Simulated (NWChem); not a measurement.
|  | SMILES | formula | geometry optimised at |
|---|---|---|---|
| A | [F][Ti]([F])([F])[I] | TiIF3 | PBE-D3(BJ)/def2-SVP |
| B | C/C=C(\C)Cl | C4H7Cl | B3LYP/6-31G* (spherical d) |
| C | N#C[C@@H](F)[SiH3] | C2H4FNSi | PBE0/def2-SVP |
| D | C1N([SiH2]C=1)C | C3H7NSi | PBE0/def2-SVP |

**Question.** Rank by dipole moment, lowest first, as NWChem gives it at PBE/def2-SVP; def2 core potentials past Kr. Flexible species stand in one conformer each, which need not be the lowest.

**Answer.** A (0.23 D), D (1.05 D), B (1.86 D), C (3.20 D)
